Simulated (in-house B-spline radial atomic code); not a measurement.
Configurations of Md³⁺, with energies counted from [Rn] 5f12. Computed with a B-spline radial code for spherical atoms: Dirac-Hartree-Fock, average of configuration, Fermi nucleus of rms radius 5.89206 fm. Energies include first-order Breit, QED and recoil terms.

Occupations are held fixed; configurations that lie above the ionisation limit could autoionise.

```tsv
configuration	E - E(ref) (eV)	highest orbital	its <r> (bohr)
[Rn] 5f11 9s1	31.221	9s1/2	8.693
[Rn] 5f11 5g1	31.97	5g7/2	6.835
[Rn] 5f11 9d1	34.498	9d5/2	12.61
[Rn] 5f11 10d1	36.171	10d5/2	17.47
[Xe] 4f14 5d10 5f12 5g1 6s2 6p5	52.533	5g7/2	6.835
[Xe] 4f14 5d10 5f12 6s2 6p5 10d1	56.753	10d5/2	17.54
[Xe] 4f14 5d9 5f13 6s2 6p6	147.1	5f7/2	1.026
[Xe] 4f14 5d9 5f12 6s2 6p6 9s1	179.12	9s1/2	8.682
[Xe] 4f14 5d9 5f12 6s2 6p6 9p1	180.56	9p3/2	10.22
```

(1) Order these further configurations by energy, lowest first.
A. [Xe] 4f14 5d10 5f12 6s2 6p5 10s1
B. [Xe] 4f14 5d9 5f12 6s2 6p6 8g1
C. [Xe] 4f14 5d10 5f12 6s2 6p5 9s1
D. [Xe] 4f14 5d9 5f12 5g1 6s2 6p6
E. [Rn] 5f11 8s1

(2) How far above the reference does [Rn] 5f11 8p1 lie?

(3) How far above the reference does [Rn] 5f11 8g1 lie?

(4) How far above the reference does [Rn] 5f11 9g1 lie?

Answers

(1) E (25.422 eV), C (51.826 eV), A (54.816 eV), D (179.88 eV), B (185.19 eV).

(2) 28.267 eV; its least bound orbital is 8p3/2 with <r> = 6.639 bohr.

(3) 37.283 eV; its least bound orbital is 8g7/2 with <r> = 21.39 bohr.

(4) 38 eV; its least bound orbital is 9g7/2 with <r> = 27.74 bohr.

Cost: 20 timed runs behind this took 1.9 to 5.1 s of wall time each (median 2.3 s), on one thread (processor not recorded).
